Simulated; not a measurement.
`C/C=[C](/F)[ZnH]` and `C/C=C(\F)CF` differ in one atom or group (the configuration at the double bond changes too).

PBE0-D4/def2-TZVP geometries, multiplicity 1. Each molecule was computed in one conformer, which needn't be the lowest.

Scalar relativity is left out up to krypton.

```csv
property,`C/C=[C](/F)[ZnH]`
size of the dipole moment (B3LYP/def2-TZVPP) / D,1.63
LUMO energy (PBE0/def2-TZVPP) / eV,-0.92
LUMO energy (PBE/def2-TZVPP) / eV,-1.69
HOMO energy (PBE0/def2-TZVPP) / eV,-7.02
size of the dipole moment (ωB97M-V/def2-TZVPP) / D,1.60
LUMO energy (ωB97M-V/def2-TZVPP) / eV,0.58
```

Problem. Give the same properties after the change, and the shifts. (Estimate.)

Solution. The program gave:
```tsv
property	`C/C=C(\F)CF`	shift
size of the dipole moment (B3LYP/def2-TZVPP) / D	0.35	-1.28
LUMO energy (PBE0/def2-TZVPP) / eV	0.60	1.52
LUMO energy (PBE/def2-TZVPP) / eV	-0.42	1.27
HOMO energy (PBE0/def2-TZVPP) / eV	-7.18	-0.16
size of the dipole moment (ωB97M-V/def2-TZVPP) / D	0.33	-1.27
LUMO energy (ωB97M-V/def2-TZVPP) / eV	2.73	2.15
```

With PBE0 the HOMO falls by 0.16 eV and the LUMO rises by 1.52 eV, so the gap widens by about 1.68 eV. PBE moves the HOMO by -0.10 eV and ωB97M-V by -0.19 eV. The zero-point energy changes by 67.2 kJ/mol with +6 modes. Dipoles are sizes alone; their direction can turn.

B3LYP here is the variant with VWN-RPA as its local correlation; programs differ in this.

Positive LUMOs are unbound, so they and the gaps depend on the basis.

Wall-clock times of runs on species here (10 to 12 atoms): PBE0-D4/def2-TZVPP single point (2 runs), 3.7 to 4.9 s each; B97M-V/def2-TZVPP single point (2 runs), 4.4 to 16 s each; PBE0-D4/def2-TZVP relaxation (2 runs), 31 to 33 s each; PBE0-D4/def2-TZVP vibrational analysis (2 runs), 86 s to 4.8 min each. They ran on 4 threads of Arm Neoverse V1 (where recorded). Some hosts were shared, so the times are rough. The program was a development build.
